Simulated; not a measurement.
Reactions of CH$_{9}$NOSi$_{2}$ (`C[SiH2]N[SiH2]O`).

Isolated molecules relaxed with PBE0-D4/def2-TZVP; ΔE leaves out vibrations. CBS: MP2 limit from def2 TZ/QZ plus the TZ coupled-cluster correction, frozen cores. This one scheme is used for every species. Functionals use def2-TZVPP. For Ge outer-core shells are correlated without core-valence functions, which leaves a few kJ/mol of doubt a bond. Scalar relativity is left out up to krypton. Each species was taken in one conformer, which may not be the lowest.

| reaction | CCSD(T)/CBS(def2) (kJ/mol) |
| --- | --- |
| `C[SiH2]N[SiH2]O` → `C[SiH2]N` + `O[SiH]` | 265 |
| `C[SiH2]N[SiH2]O` + HCl → `O[SiH2]N[SiH2]Cl` + CH₄ | ? |
| `C[SiH2]N[SiH2]O` + `N[SiH2]C(Cl)Cl` → `C[SiH2]C(Cl)Cl` + `N[SiH2]N[SiH2]O` | -8 |
| `C[SiH2]N[SiH2]O` → `C[SiH2][SiH](N)O` | 71 |
| `C[SiH2]N[SiH2]O` → `C[Si](N)(O)[SiH3]` | 61 |
| `C[SiH2]N[SiH2]O` + H–F → `C[SiH2]N[SiH2]F` + H₂O | -48 |
| `C[SiH2]N[SiH2]O` + `C#C` → `C#C[SiH2]O` + `C[SiH2]N` | ? |
| `C[SiH2]N[SiH2]O` → `CN([SiH3])[SiH2]O` | 91 |
| `C[SiH2]N[SiH2]O` + `Cl[SiH2][S][GeH3]` → `O[SiH2][S][GeH3]` + `C[SiH2]N[SiH2]Cl` | -5 |
| `C[SiH2]N[SiH2]O` + `CC[Si]O` → `CC[Si]OC` + `O[SiH2]N[SiH3]` | ? |

Question: Fill in the missing values. (An estimate is asked.)

Answer: the program gave: `C[SiH2]N[SiH2]O` + HCl → `O[SiH2]N[SiH2]Cl` + CH₄: -113.6 kJ/mol; `C[SiH2]N[SiH2]O` + `C#C` → `C#C[SiH2]O` + `C[SiH2]N`: +38.6 kJ/mol; `C[SiH2]N[SiH2]O` + `CC[Si]O` → `CC[Si]OC` + `O[SiH2]N[SiH3]`: +105.7 kJ/mol.

Largest T1 diagnostic: 0.016, for `O[SiH]`.

Wall times of runs on species here (2 to 14 atoms): PBE0-D4/def2-TZVPP single point (23 runs), 0.15 to 10 s each on 2 to 4 threads, plus one NVIDIA H100 GPU for 2 of the runs; PBE0-D4/def2-TZVP vibrational analysis (16 runs), 0.8 s to 4.1 min each on 2 to 4 threads. They ran on various AMD EPYC, Arm Neoverse and Intel Xeon processors (where recorded). Some hosts and some GPUs were shared with other jobs. The program was a development build.
